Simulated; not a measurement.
Values are calculated unless marked as measured or tabulated.
Species: the rutherfordium ion Rf2+. Configuration: [Rn] 5f14 7s1 6f1 (not the ground configuration). Level of theory: scalar-relativistic Kohn-Sham, PBEsol, spin-polarised, spherical densities, finite nucleus; open shells are filled with parallel spins first (spin-orbit coupling, left out, can overturn this in heavy ions); Fermi nuclear charge, rms radius 5.95 fm (estimated from 0.836 A^(1/3) + 0.57 fm) (a radial shooting solver on a logarithmic mesh with Libxc functionals).

Radial electron density D(r) = 4 pi r^2 rho(r):

```
   r/bohr * D(r) (the largest magnitude, 212, reaches the edge; | marks zero)
0.0006743 |      *
0.0007913 |        *
0.0009361 |         *
 0.001107 |            *
  0.00131 |              *
 0.001537 |                 *
 0.001818 |                    *
 0.002151 |                       *
 0.002545 |                           *
 0.002986 |                              *
 0.003532 |                                 *
 0.004179 |                                    *
 0.004943 |                                      *
 0.005801 |                                        *
 0.006862 |                                        *
 0.008117 |                                       *
 0.009602 |                                     *
  0.01127 |                                   *
  0.01333 |                                  *
  0.01577 |                                   *
  0.01865 |                                     *
  0.02206 |                                          *
  0.02589 |                                                *
  0.03063 |                                                     *
  0.03623 |                                                      *
  0.04286 |                                                   *
   0.0503 |                                              *
   0.0595 |                                           *
  0.07038 |                                            *
  0.08326 |                                                 *
  0.09771 |                                                     *
   0.1156 |                                                   *
   0.1367 |                                          *
   0.1617 |                                   *
   0.1898 |                                    *
   0.2245 |                                        *
   0.2656 |                                       *
   0.3142 |                              *
   0.3687 |                    *
   0.4361 |               *
   0.5159 |              *
   0.6103 |              *
    0.722 |            *
   0.8472 |         *
    1.002 |      *
    1.186 |    *
    1.402 |  *
    1.646 | *
    1.947 |*
    2.303 *
    2.724 *
    3.197 *
    3.782 *
    4.474 *
    5.292 *
     6.21 *
    7.346 *
     8.69 *
    10.28 *
    12.06 *
    14.27 *
```

D(r) has 5 maxima, at r = 0.00649, 0.0351, 0.101, 0.239, 0.550 bohr, and minima at 0.0141, 0.0624, 0.174, 0.476 bohr, inside which lie 1.81, 10.69, 30.35, 63.15 electrons.

The run behind this took 0.31 s (wall time) on one thread (processor not recorded).
